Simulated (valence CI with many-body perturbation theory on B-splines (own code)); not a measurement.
## Energy levels of Bh⁶⁶⁺

Method: relativistic CI+MBPT: five valence electrons over a frozen Dirac-Fock core [Kr], a basis of 7 s, 7 p, 8 d, 6 f, 4 g, 1 h functions for each j, with the one-electron correlation potential Σ1, the two-electron term Σ2, the three-electron term Σ3, Breit, model QED; selected CI, second order for the rest, scaled by the run's own slope (own B-spline code, finite nucleus).

No measured spectrum was set against this ion. As an estimate, large intervals hold to a few tenths of a per cent, small ones and those within an open d or f shell to about a per cent. The list stops below the first excitations out of the core. Only levels of the ground parity were solved; by the run's estimate the other parity begins above the list, which can be wrong where configurations are misplaced.

Levels 1 to 10 of 10, with energies above the lowest level, (4d3/2^4 4d5/2) J=5/2. "Leading %" is the weight of the configuration and term that name the level; weights of strongly mixed levels are sums over their largest components and can fall short, so below about 35 % the name and the second component can differ from the true leading terms, or belong to a minority configuration. In the jj column 3d3/2^4 stands for four electrons in 3d with j = 3/2. Lifetimes count E1, E2, E3, M1 and M2 decay at the calculated energies, and are blank where another channel may lead or the interval is too uncertain; long ones can be off by a factor of two.

```json
{"No.": "1", "Configuration": "4d⁵", "Term": "²D", "J": "5/2", "E (eV)": "0.00", "Leading %": "28", "Leading jj": "4d3/2^4 4d5/2 (99 %)", "Lifetime": "", "Second component": "21 % 4d⁵ ⁴P"}
{"No.": "2", "Configuration": "4d⁵", "Term": "⁶S", "J": "5/2", "E (eV)": "115.65", "Leading %": "28", "Leading jj": "4d3/2^3 4d5/2^2 (99 %)", "Lifetime": "43.8 ns", "Second component": "25 % 4d⁵ ⁴P"}
{"No.": "3", "Configuration": "4d⁵", "Term": "⁴G", "J": "7/2", "E (eV)": "122.88", "Leading %": "28", "Leading jj": "4d3/2^3 4d5/2^2 (100 %)", "Lifetime": "102 ns", "Second component": "26 % 4d⁵ ²F"}
{"No.": "4", "Configuration": "4d⁵", "Term": "⁴D", "J": "3/2", "E (eV)": "124.19", "Leading %": "37", "Leading jj": "4d3/2^3 4d5/2^2 (100 %)", "Lifetime": "50.7 ns", "Second component": "25 % 4d⁵ ⁴P"}
{"No.": "5", "Configuration": "4d⁵", "Term": "²H", "J": "11/2", "E (eV)": "124.27", "Leading %": "48", "Leading jj": "4d3/2^3 4d5/2^2 (100 %)", "Lifetime": "", "Second component": "27 % 4d⁵ ⁴G"}
{"No.": "6", "Configuration": "4d⁵", "Term": "²G", "J": "9/2", "E (eV)": "127.80", "Leading %": "38", "Leading jj": "4d3/2^3 4d5/2^2 (99 %)", "Lifetime": "53.4 μs", "Second component": "23 % 4d⁵ ⁴F"}
{"No.": "7", "Configuration": "4d⁵", "Term": "²D", "J": "5/2", "E (eV)": "130.48", "Leading %": "43", "Leading jj": "4d3/2^3 4d5/2^2 (99 %)", "Lifetime": "3.98 μs", "Second component": "22 % 4d⁵ ²F"}
{"No.": "8", "Configuration": "4d⁵", "Term": "²F", "J": "7/2", "E (eV)": "132.95", "Leading %": "40", "Leading jj": "4d3/2^3 4d5/2^2 (99 %)", "Lifetime": "2.54 μs", "Second component": "39 % 4d⁵ ²G"}
{"No.": "9", "Configuration": "4d⁵", "Term": "²S", "J": "1/2", "E (eV)": "133.91", "Leading %": "38", "Leading jj": "4d3/2^3 4d5/2^2 (99 %)", "Lifetime": "16.3 μs", "Second component": "30 % 4d⁵ ⁴P"}
{"No.": "10", "Configuration": "4d⁵", "Term": "²D", "J": "3/2", "E (eV)": "145.77", "Leading %": "68", "Leading jj": "4d3/2^3 4d5/2^2 (99 %)", "Lifetime": "952 ns", "Second component": "15 % 4d⁵ ⁴F"}
```

The ionisation energy to 4d⁴ ³P0 of the next ion comes out as 4665.9 eV (NIST: 4660 ± 40 eV (theoretical)). All 10 levels together are meant to be complete up to 236.24 eV.

Cost: the calculation behind this needed 72 s of wall time on one thread of Arm Neoverse V2. The host was shared, so the time is rough.
